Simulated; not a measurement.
All-electron atom: Fm3+ in [Rn] 5f10 6d1 (not the ground configuration). All-electron calculation, Dirac Kohn-Sham, XLYP, spin-unpolarised, spherical densities, point nucleus; open shells fill j = l - 1/2 first. Program: a radial shooting solver on a logarithmic mesh with Libxc functionals.

X-ray form factor f0, the Fourier transform of the density (f0(0) = 97):

sin(theta)/lambda (1/angstrom)  f0 (electrons)
0.05                                    96.078
0.1                                     93.490
0.15                                    89.680
0.2                                     85.176
0.25                                    80.436
0.3                                     75.783
0.4                                     67.383
0.5                                     60.434
0.6                                     54.722
0.8                                     45.864
1                                       39.273
1.25                                    32.994
1.5                                     27.973
2                                       20.409

Cost: the run behind this took 0.23 s on one thread of Intel Xeon Platinum 8375C. The host was shared, so the time is rough.
